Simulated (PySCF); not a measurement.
# Rg¹⁰⁹⁺ (roentgenium, charge +109): Hartree-Fock from Schrödinger to Dirac-Coulomb-Breit

Occupied: 1s1/2. Hartree-Fock calculated with PySCF 2.14 in an even-tempered Gaussian basis (15 s from 44 bohr⁻², ratio 2.7; 14 p from 53 bohr⁻², ratio 2.7), Gaussian nucleus throughout. NR is non-relativistic, sf-X2C the spin-free one-electron X2C Hamiltonian, X2C adds the bare one-electron spin-orbit term, X2C-SNSO screens it by Boettger's factors, DC is four-component Dirac-Coulomb, and the Gaunt and Breit terms are added at first order (total energies over the DC spinors, levels after relaxing the spinors in that mean field). QED terms are absent. Levels marked empty are virtual spinors of this ion.

```
Hamiltonian  E (hartree)  E − E(DC) (hartree)  CPU seconds
         NR  -12249.0842            3074.0133         0.22
     sf-X2C  -15307.8393              15.2582         0.14
        X2C  -15307.8393              15.2582         0.14
   X2C-SNSO  -15307.8393              15.2582         0.14
         DC  -15323.0975               0.0000          2.1
   DC+Gaunt  -15299.3663              23.7312          3.2
   DC+Breit  -15299.3663              23.7312           30
```

| level (eV) | NR | sf-X2C | X2C | X2C-SNSO | DC | DC+Gaunt | DC+Breit |
| --- | --- | --- | --- | --- | --- | --- | --- |
| 1s1/2 | -165716.6 | -206726.7 | -206726.7 | -206726.7 | -207139.1 | -206496.9 | -206496.9 |
| 2s1/2 (empty) | -40706.6 | -53688.2 | -53688.2 | -53688.2 | -53753.6 | -53671.4 | -53682.0 |
| 2p1/2 (empty) | -40501.2 | -44673.0 | -53572.6 | -53444.3 | -53457.1 | -53289.5 | -53306.7 |
| 2p3/2 (empty) | -40501.2 | -44673.0 | -42178.0 | -42197.6 | -42220.0 | -42159.4 | -42177.0 |
| 3s1/2 (empty) | -17988.6 | -22416.4 | -22416.4 | -22416.4 | -22434.8 | -22412.8 | -22415.8 |

```
interval (eV)    X2C  X2C-SNSO     DC  DC+Gaunt  DC+Breit
2p3/2 − 2p1/2  11390     11250  11240     11130     11130
```

Weight of the small component: 1s1/2 0.202, 2s1/2 0.0524, 2p1/2 0.0527, 2p3/2 0.0415, 3s1/2 0.0220.

The whole ladder took 37 s of wall time on 1 thread of Neoverse-V2 (shared host), launched as `OMP_NUM_THREADS=1 python relrun3.py TASK.json OUT` (a driver that calls PySCF for each Hamiltonian).
